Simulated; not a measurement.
Results of a calculation; reference values are marked as such.
Problem. Th1.75+, configuration [Rn] 6d(up 1, down 1) 7s(up 0.25, down 0) (fractional occupations, a model configuration). Level of theory: scalar-relativistic Kohn-Sham, PBE, spin-polarised, spherical densities, finite nucleus; Fermi nuclear charge, rms radius 5.7848 fm (a radial shooting solver on a logarithmic mesh with Libxc functionals). Some entries of the table are withheld. Estimate them.

orbital,occ.,eigenvalue (Ry),<r> (bohr)
1s up,1,-8079.068,0.01410
1s down,1,-8079.068,0.01410
2s up,1,-1499.005,0.05924
2s down,1,-1499.005,0.05924
2p up,3,-1255.510,0.05487
2p down,3,-1255.509,0.05487
3s up,1,-376.3466,0.1528
3s down,1,-376.3465,0.1528
3p up,3,-308.3157,0.1565
3p down,3,-308.3156,0.1565
3d up,5,-247.0662,0.1422
3d down,5,-247.0661,0.1422
4s up,1,-95.23751,0.3318
4s down,1,-95.23736,0.3318
4p up,3,-72.97987,0.3565
4p down,3,-72.97970,0.3565
4d up,5,-49.82652,0.3707
4d down,5,-49.82633,0.3707
4f up,7,-25.03868,0.3702
4f down,7,-25.03849,0.3702
5s up,1,-21.61428,0.6976
5s down,1,-21.61397,0.6976
5p up,3,-14.83077,0.7847
5p down,3,-14.83035,0.7847
5d up,5,-7.50312,0.9284
5d down,5,-7.50244,0.9284
6s up,1,-4.18435,(1)
6s down,1,-4.18301,(2)
6p up,3,-2.52913,1.867
6p down,3,-2.52623,1.864
7s up,0.25,-1.00240,(3)
7s down,0,-0.98970,(4)
6d up,1,-0.98062,2.792
6d down,1,-0.97135,2.784

Solution. 
(1) 6s up <r> (bohr): 1.535
(2) 6s down <r> (bohr): 1.534
(3) 7s up <r> (bohr): 3.625
(4) 7s down <r> (bohr): 3.624

Timing: the run behind this needed 0.42 s of wall time on one thread (processor not recorded).
